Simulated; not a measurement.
Several settings on one geometry of Ti(NMe2)4 (C8H24N4Ti) (that of the charge 0 singlet, r2SCAN-D4/def2-SVP). The program on 2 threads of AMD EPYC 7R13 on a shared host and a share (18 GiB) of an NVIDIA H100 80GB HBM3; times are rough.

| atom | x (Å) | y (Å) | z (Å) |
| --- | --- | --- | --- |
| Ti1 | 0.000 | 0.000 | 0.000 |
| N2 | -0.072 | -0.054 | 1.909 |
| C3 | 0.257 | 1.160 | 2.622 |
| C4 | -0.501 | -1.125 | 2.771 |
| H5 | -0.599 | 1.540 | 3.222 |
| H6 | 0.547 | 1.959 | 1.916 |
| H7 | 1.105 | 1.013 | 3.325 |
| H8 | -0.764 | -2.016 | 2.180 |
| H9 | 0.289 | -1.417 | 3.496 |
| H10 | -1.396 | -0.844 | 3.370 |
| N11 | 1.825 | -0.040 | -0.565 |
| C12 | 2.087 | -0.359 | -1.950 |
| C13 | 3.022 | 0.119 | 0.221 |
| H14 | 2.651 | 0.448 | -2.465 |
| H15 | 1.140 | -0.503 | -2.502 |
| H16 | 2.682 | -1.292 | -2.061 |
| H17 | 2.770 | 0.336 | 1.271 |
| H18 | 3.652 | -0.798 | 0.209 |
| H19 | 3.659 | 0.948 | -0.155 |
| N20 | -0.823 | 1.604 | -0.634 |
| C21 | -2.077 | 1.992 | -0.029 |
| C22 | -0.328 | 2.562 | -1.589 |
| H23 | -2.008 | 2.973 | 0.490 |
| H24 | -2.397 | 1.244 | 0.718 |
| H25 | -2.892 | 2.082 | -0.780 |
| H26 | 0.639 | 2.234 | -2.001 |
| H27 | -1.031 | 2.703 | -2.438 |
| H28 | -0.175 | 3.565 | -1.132 |
| N29 | -0.930 | -1.511 | -0.711 |
| C30 | -2.193 | -1.556 | -1.403 |
| C31 | -0.266 | -2.793 | -0.643 |
| H32 | -2.081 | -1.923 | -2.447 |
| H33 | -2.645 | -0.553 | -1.449 |
| H34 | -2.917 | -2.235 | -0.902 |
| H35 | 0.710 | -2.700 | -0.134 |
| H36 | -0.864 | -3.543 | -0.081 |
| H37 | -0.076 | -3.222 | -1.652 |

Totals from different functionals, basis sets or treatments of relativity can't be compared as stabilities.

Scalar relativity in a set contracted without it gives distorted totals.

The spins typed aren't always the lowest for that charge.

Problem. Give the basis size and estimate the energy, ⟨S²⟩ and time of these runs.

```json
{"run": "1", "method": "RKS SVWN5/def2-mTZVPP", "charge": "0", "state": "singlet", "further keys": "fitting: {mean_field: def2-universal-jkfit}; scf: {omitted_lower_state_checks: [starts]}"}
{"run": "2", "method": "UKS r2SCAN0/def2-mTZVP", "charge": "1", "state": "doublet", "further keys": "fitting: {mean_field: def2-universal-jkfit}; pseudopotentials: {relativity: scalar}; forces asked"}
{"run": "3", "method": "UKS revPBE/cc-pVDZ", "charge": "0", "state": "triplet", "further keys": "scf: {lower_state_search: off}"}
{"run": "4", "method": "RKS B97M-V/def2-SVP", "charge": "0", "state": "singlet", "further keys": "forces asked"}
```

Solution. 
```csv
run,functions,energy (Eh),⟨S²⟩,wall time
1,401,-1381.2334,–,3.1 s
2,333,-1391.1976,0.83,32 s
3,331,-1387.5137,2.00,6.5 s
4,319,-1387.0981,–,10 s
```

At UKS r2SCAN0/def2-mTZVP the charge 1 doublet is spin-contaminated (final ⟨S²⟩ up to 0.83, 0.75 for a pure state).
